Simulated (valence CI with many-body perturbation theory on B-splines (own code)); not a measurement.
**Missing levels of Ts⁴⁵⁺**

Level of theory: valence CI with perturbative core correlation (CI+MBPT): four valence electrons over a frozen Dirac-Fock core [Xe] 4f14, a basis of 7 s, 7 p, 8 d, 6 f, 4 g, 1 h functions for each j, with the one-electron correlation potential Σ1, the two-electron term Σ2, the three-electron term Σ3, Breit, model QED; selected CI, second order for the rest, scaled by the run's own slope (own B-spline code, finite nucleus).

No measured spectrum was set against this ion. As an estimate, large intervals hold to a few tenths of a per cent, small ones and those within an open d or f shell to about a per cent. Excitations out of the core, of the other parity, are not computed and may begin above about 146 eV (a cautious bound); beyond it only levels of the ground parity were kept, without lifetimes. The start configuration was taken from a lighter ion of the sequence.

| Level | E (cm⁻¹) |
| --- | --- |
| (5d3/2^4) J=0 | 0 |
| (5d3/2^3 5d5/2) J=1 | ? |
| (5d3/2^3 5d5/2) J=4 | 434530 |
| (5d3/2^3 5d5/2) J=2 | ? |
| (5d3/2^3 5d5/2) J=3 | 451460 |
| (5d3/2^2 5d5/2^2) J=2 [a] | ? |
| (5d3/2^2 5d5/2^2) J=0 [a] | ? |
| (5d3/2^2 5d5/2^2) J=4 [a] | 831470 |
| (5d3/2^2 5d5/2^2) J=3 [a] | 834580 |
| (5d3/2^2 5d5/2^2) J=5 | 847380 |
| (5d3/2^2 5d5/2^2) J=6 | 858660 |
| (5d3/2^2 5d5/2^2) J=1 | 860160 |
| (5d3/2^2 5d5/2^2) J=3 [b] | 867050 |
| (5d3/2^2 5d5/2^2) J=4 [b] | 873130 |
| (5d3/2^2 5d5/2^2) J=2 [b] | ? |
| (5d3/2^2 5d5/2^2) J=2 [c] | 910740 |
| (5d3/2^2 5d5/2^2) J=4 [c] | ? |
| (5d3/2^2 5d5/2^2) J=2 [d] | 961300 |
| (5d3/2^2 5d5/2^2) J=0 [b] | 1010300 |
| (5d3/2 5d5/2^3) J=4 [a] | 1254400 |

Levels are named by their leading jj configuration (3d3/2^4 stands for four electrons in 3d with j = 3/2), which in mixed levels can hold well under half, so a name can repeat and another be missing. Letters in brackets count levels of one name in rising energy.

Q: The levels stand in rising order. What does the calculation give for the missing energies?

A: (5d3/2^3 5d5/2) J=1 397260; (5d3/2^3 5d5/2) J=2 443390; (5d3/2^2 5d5/2^2) J=2 [a] 817980; (5d3/2^2 5d5/2^2) J=0 [a] 820370; (5d3/2^2 5d5/2^2) J=2 [b] 875740; (5d3/2^2 5d5/2^2) J=4 [c] 924460.

The calculation behind this took 67 s on one thread of Intel Xeon at 2.3 GHz. The host was shared with other jobs.
